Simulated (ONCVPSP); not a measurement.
curium: one change to an ONCV potential, before and after

ONCVPSP 4.0.1 input, shortened (lines: element, Z, core and valence counts, functional; n l f; lmax; l rc ep ncon nbas qcut; lloc lpopt rc5 dvloc0; l nproj debl; icmod fcfact rcfact), BLYP, scalar-relativistic:

```
  Cm 96.00   13    6  -106131      upf
    1    0    2.00
    2    0    2.00
    2    1    6.00
    3    0    2.00
    3    1    6.00
    3    2   10.00
    4    0    2.00
    4    1    6.00
    4    2   10.00
    4    3   14.00
    5    0    2.00
    5    1    6.00
    5    2   10.00
    5    3    7.00
    6    0    2.00
    6    1    6.00
    6    2    1.00
    7    0    1.00
    7    1    1.00
    3
    0    2.35    0.00    3    8    6.30
    1    2.90    0.00    4    9    4.70
    2    3.45    0.00    3    8    3.90
    3    1.35    0.00    4    8   14.90
    3    5    1.35    0.00
    0    2    3.70
    1    2    2.40
    2    2    3.40
    3    0    0.80
    1    0.55    0.00
```

Change: all radii but the core radius scaled by about 1.12 (s 2.64, p 3.26, d 3.86, f 1.52 bohr).

Cutoffs: the cutoffs (Ha) at which the residual kinetic energy of the hardest occupied pseudo-wave falls to 1 and 0.1 mHa per electron; they do not see the model core or the augmentation charge, which bear on the density cutoff. Errors are all-electron minus pseudo energies relative to the spin-unpolarised reference configuration.

Question: How do hardness, ghosts and transferability respond?

Answer: The potential gets softer (70 Ha and 81 Ha → 56 Ha and 63 Ha); the bound ghosts move from p, s to d, p, s; of the 4 tests that both files solve, the error grows in 2 and shrinks in 1 by more than 15 % and 0.3 meV (median size 7.1 → 8.3 meV). A larger radius leaves more room for a smooth pseudo-wave, so fewer plane waves are needed.

```csv
quantity,base,changed
"cutoff, loose",70 Ha,56 Ha
"cutoff, tight",81 Ha,63 Ha
loose cutoff by channel,"s 12 Ha, p 6.2 Ha, d 5.0 Ha, f 70 Ha","s 10 Ha, p 6.2 Ha, d 4.7 Ha, f 56 Ha"
bound ghosts,"s, p","s, p, d"
GHOST(+) flags under 300 eV,d at 109.3 eV,none
"error for 5f7 6s2 6p6 6d1 7s2 7p0, meV [ΔE -3.57 eV]",+1.5,+1.2
"error for 5f7 6s2 6p6 6d1 7s1 7p0, meV [ΔE 3.51 eV]",-2.6,-2.5
"error for 5f7 6s2 6p6 6d1 7s0 7p0, meV [ΔE 16.43 eV]",-12,-14
"error for 5f6 6s2 6p6 6d2 7s1 7p0, meV [ΔE 10.20 eV]",-33,-80
"rms error of d²Exc/dni dnj with the model core, mHa",0.85,1.01
```

 A true bound ghost makes a file unfit for plane-wave use even where its test errors are small: the radial tests pick states by their node count and pass the ghost by.

Of two timed runs behind this, the shorter took 5.3 s of wall time and the longer 5.4 s, on one thread (processor not recorded).
